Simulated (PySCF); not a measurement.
A geometry optimisation on Au(SPMe3)(CF3), `C[P+](C)(C)[S-]->[Au][C](F)(F)F`.

Computed with PBE0-D3(BJ)/def2-SVP geometry optimisation, gas phase, def2 core potentials past Kr (PySCF 2.14.0). Start geometry: GFN2-xTB. A driver script takes a list of jobs; this job's settings line and coordinates (Å) are shown.

Input:
```
{"job": {"xc": "PBE0", "basis": "def2-SVP", "d3": "d3bj", "grid": 1, "maxiter": 30, "shake": 0.03, "kind": "geom"}, "charge": 0, "multiplicity": 1}
Au     1.620810    -0.999770    -1.315150
S      1.834160    -1.104600     0.972820
P      0.073750    -0.082200     0.989450
C     -1.247670    -0.895380     0.322080
C     -0.265670     0.126620     2.751980
C      0.142470     1.641120     0.338680
H     -2.214440    -0.430480     0.727300
H     -1.280560    -1.932990     0.621140
H     -1.352270    -0.830090    -0.697500
H     -1.194130     0.691080     2.947050
H     -0.366630    -0.846680     3.270280
H      0.583220     0.686420     3.275080
H      0.031480     1.636800    -0.771690
H      1.028910     2.118370     0.683140
H     -0.713070     2.147350     0.735400
C      0.973880    -0.546120    -3.281490
F     -0.305170    -0.992250    -3.566780
F      1.685200    -1.120450    -4.289380
F      0.902970     0.726690    -3.627800
```

Output:
```
step   0  E = -1331.40631230  max force = 0.080139
step   1  E = -1331.43157052  max force = 0.021714
step   2  E = -1331.43538428  max force = 0.006934
step   3  E = -1331.43634443  max force = 0.003345
step   4  E = -1331.43674089  max force = 0.003662
step   5  E = -1331.43695205  max force = 0.002577
step   6  E = -1331.43712968  max force = 0.001651
step   7  E = -1331.43718463  max force = 0.001432
step   8  E = -1331.43725522  max force = 0.001484
step   9  E = -1331.43728301  max force = 0.001041
step  10  E = -1331.43730045  max force = 0.000426
step  11  E = -1331.43731076  max force = 0.000387
optimisation converged
```

Energies in Eh; «max force» is the largest Cartesian gradient component in Eh/bohr.

Question: How much energy does the optimisation release, in eV?

Answer: E(step 0) − E(last step) = 0.030998 Eh, which is 0.844 eV.

Question: Give the first gradient maximum in eV/Å.

Answer: With 1 Eh/bohr = 51.422 eV/Å, 4.121 eV/Å.

Summary of the converged run: final energy -1331.43731 Eh after 11 steps; dipole 10.45 D.

Question: Where do the atoms end?

Answer: 0.329 Å rms from the input after alignment:
```
atom  x, y, z in Å
Au1    1.3594   -0.8453   -1.7107
S2     1.7010   -1.0683    0.6721
P3     0.0460   -0.0360    1.1418
C4    -1.4798   -0.8042    0.5411
C5    -0.0971    0.0654    2.9445
C6     0.0490    1.6677    0.5300
H7    -2.3598   -0.2342    0.8754
H8    -1.5269   -1.8339    0.9219
H9    -1.4415   -0.8373   -0.5572
H10   -0.9999    0.6233    3.2334
H11   -0.1402   -0.9526    3.3564
H12    0.7951    0.5688    3.3431
H13    0.0922    1.6433   -0.5688
H14    0.9490    2.1745    0.9049
H15   -0.8533    2.2009    0.8649
C16    1.0313   -0.6298   -3.7110
F17   -0.2176   -1.0002   -4.0827
F18    1.8664   -1.3574   -4.4782
F19    1.1641    0.6488   -4.1365
```

Question: Estimate the wall time. Hardware: Arm Neoverse V1, one thread, shared host. And the peak memory of the process?

Answer: About 7.4 min, with 1.1 GiB resident at the peak, the Python interpreter and its libraries included.
Labels such as C1 count atoms from 1, the log's own numbers from 0.
